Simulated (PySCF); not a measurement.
## Polarisability and C₆ of Fr⁴⁸⁺ (francium, charge +48)

[Kr] 4d3, high-spin 4F determinant. Calculation: PySCF 2.14, in an even-tempered Gaussian basis (18 s from 5.9 bohr⁻², ratio 2.5; 14 p from 7.6 bohr⁻², ratio 2.5; 8 d from 7.6 bohr⁻², ratio 2.5; 4 f from 33 bohr⁻², ratio 2.7; 3 g from 49 bohr⁻², ratio 2.7); the spin-free X2C one-electron Hamiltonian (Gaussian nucleus). Coupled (time-dependent) response in atomic units; α is the mean over directions.

```
method  mean α (bohr³)  C₆ (like pair)      S(−4)
   UHF         0.01850        0.004328  9.605e-05
```

S(−4) is the Cauchy moment in α(ω) = α(0) + S(−4) ω² + …

Spin-orbit coupling is absent.

α(iu) at UHF:

| u (hartree) | α(iu) (bohr³) |
| --- | --- |
| 0 | 0.01850 |
| 2.00 | 0.01813 |
| 4.00 | 0.01711 |
| 8.00 | 0.01412 |
| 12.0 | 0.01121 |
| 16.0 | 0.008957 |
| 20.0 | 0.007315 |
| 30.0 | 0.004880 |
| 40.0 | 0.003616 |
| 60.0 | 0.002355 |
| 100 | 0.001341 |

A single London oscillator, α(iu) = α/(1 + u²/ω²), gives C₆ = (3/4) ω α². Matching the computed C₆ needs ω = 4 × 0.004328 / (3 × 0.01850²) = 16.9 hartree.

For an ion, C₆ is the dispersion term alone; charge-induced terms of lower order in 1/R come first.

Spin-orbit coupling is strong in this species (close to jj coupling), so the high-spin LS determinant is a model state, not a physical level.
